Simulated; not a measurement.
Ionisation ladder of rutherfordium, from Rf I to Rf VII. Each ion is in the ground configuration listed by NIST, and IE = E(next ion) - E(this ion). Calculated with a radial shooting solver on a logarithmic mesh with Libxc functionals: scalar-relativistic Kohn-Sham, BLYP, spin-polarised, spherical densities, point nucleus; open shells are filled with parallel spins first (spin-orbit coupling, left out, can overturn this in heavy ions).

| species | configuration | IE, Delta-SCF (eV) | <r> HOMO (bohr) | IE, NIST (eV) | kind | error (eV) |
|---|---|---|---|---|---|---|
| Rf I | [Rn] 5f14 6d2 7s2 | 5.734 | 2.81 | 6.02 | theory | -0.286 |
| Rf II | [Rn] 5f14 6d1 7s2 | 13.723 | 2.45 | 14.35 | theory | -0.627 |
| Rf III | [Rn] 5f14 7s2 | 24.063 | 2.82 | 23.84 | theory | +0.223 |
| Rf IV | [Rn] 5f14 7s1 | 32.498 | 2.69 | 31.87 | theory | +0.628 |
| Rf V | [Rn] 5f14 | 65.337 | 0.931 | 64 | theory | +1.337 |
| Rf VI | [Rn] 5f13 | 84.662 | 0.907 | 77 | theory | +7.662 |
| Rf VII | [Rn] 5f12 | 105.02 | 0.886 | 102 | theory | +3.0 |

Reference values: NIST Atomic Spectra Database (exp. = measured, semi-emp. = semi-empirical, theory = theoretical value adopted there). The ionisation energy per charge of the ion left behind rises most, in proportion, at Rf V ([Rn] 5f14), from 8.124 to 13.067 eV. Open shells are spherical and high-spin; term and fine-structure splittings are not resolved. Spin-orbit splitting is averaged out at the scalar-relativistic level.

Timing: 8 timed runs behind this took 0.3 to 2.7 s of wall time each (median 0.31 s), on one thread (processor not recorded).
